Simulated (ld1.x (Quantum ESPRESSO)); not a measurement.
Nd (Z = 60) ultrasoft: all-electron and pseudo phase curves

Nd, ultrasoft, made with ld1.x (Quantum ESPRESSO) 7.5 (PBE, scalar-relativistic). Core [Kr] 4d10, reference 4f3.5 5s2 5p6 5d0.5 6s2 6p0. Waves: 5s (bound): rcut 1.85, rcutus 2.25 bohr; 6s (bound): rcut 1.85, rcutus 2.25 bohr; 5p (bound): rcut 2.25, rcutus 2.45 bohr; 6p (bound, empty): rcut 2.25, rcutus 2.45 bohr; 5d (bound): rcut 2.40, rcutus 2.85 bohr; 5d channel at 1.45 Ry: rcut 2.40, rcutus 2.85 bohr; 4f (bound): rcut 1.10, rcutus 1.45 bohr; 4f channel at 3.05 Ry: rcut 1.10, rcutus 1.45 bohr. Local part: all-electron potential smoothed inside 2.75 bohr (lloc = -1). Core correction: a·sin(br)/r model core, default radius (core density twice the valence density). Augmentation charge: PSQ, radius 0.95 bohr.

The phase is arctan(r·u′/u) with u = r·R(r), unwrapped; energies in Ry, scanned from -5 to 5 Ry. A pole is an energy at which the radial function vanishes at the test radius. The pseudo phase is shifted by a multiple of π to meet the all-electron one at the reference energy, and phase errors are pseudo minus all-electron; the curves can meet again beyond the range given. Levels narrower than the energy grid can be missing from the lists of poles.

Q: For each channel, where are the poles, and over which energies does the pseudopotential scatter like the atom?

A:

```
channel  radius (bohr)  reference energy (Ry)  poles, all-electron  poles, pseudo  unbroken range about the reference energy with phases within 0.05 rad  phase error 1 Ry above the reference energy (rad)
      s           3.12                  -0.27          -3.04, 2.29    -3.04, 2.32                                                              below 4.6                                             +0.001
      p           3.12                  -0.10          -1.57, 3.46    -1.57, 2.37                                                              below 0.7                                             -0.095
      d           3.12                  -0.18                 0.52     0.52, 3.75                                                              below 2.2                                             -0.001
      f           3.12                  -0.31          -0.27, 3.05    -0.27, 3.05                                                              below 4.8                                             +0.007
```

The ghost test of this file was not conclusive. Its overlap operator is not positive definite in a basis up to 400 Ry (lowest eigenvalue s -0.10), so the file is unfit for use: the generalised eigenproblem breaks down once the basis is large enough, and its test numbers describe a broken file.

Phases in the p channel:

```json
{"E (Ry)": "-5.00", "all-electron": "1.415", "pseudo": "1.415"}
{"E (Ry)": "-4.48", "all-electron": "1.404", "pseudo": "1.403"}
{"E (Ry)": "-3.96", "all-electron": "1.390", "pseudo": "1.389"}
{"E (Ry)": "-3.44", "all-electron": "1.370", "pseudo": "1.369"}
{"E (Ry)": "-2.92", "all-electron": "1.339", "pseudo": "1.338"}
{"E (Ry)": "-2.40", "all-electron": "1.272", "pseudo": "1.271"}
{"E (Ry)": "-1.88", "all-electron": "0.495", "pseudo": "0.491"}
{"E (Ry)": "-1.36", "all-electron": "-1.686", "pseudo": "-1.687"}
{"E (Ry)": "-0.84", "all-electron": "-1.802", "pseudo": "-1.802"}
{"E (Ry)": "-0.32", "all-electron": "-1.907", "pseudo": "-1.907"}
{"E (Ry)": "0.20", "all-electron": "-2.101", "pseudo": "-2.102"}
{"E (Ry)": "0.72", "all-electron": "-2.720", "pseudo": "-2.762"}
{"E (Ry)": "1.24", "all-electron": "-3.981", "pseudo": "-4.093"}
{"E (Ry)": "1.76", "all-electron": "-4.420", "pseudo": "-4.513"}
{"E (Ry)": "2.28", "all-electron": "-4.571", "pseudo": "-4.688"}
{"E (Ry)": "2.80", "all-electron": "-4.649", "pseudo": "-4.861"}
{"E (Ry)": "3.32", "all-electron": "-4.701", "pseudo": "-5.573"}
{"E (Ry)": "3.84", "all-electron": "-4.742", "pseudo": "-7.434"}
{"E (Ry)": "4.36", "all-electron": "-4.781", "pseudo": "-7.666"}
{"E (Ry)": "4.88", "all-electron": "-4.824", "pseudo": "-7.745"}
```

Time and hardware: the run behind this took 1.9 s of wall time on one thread (processor not recorded).
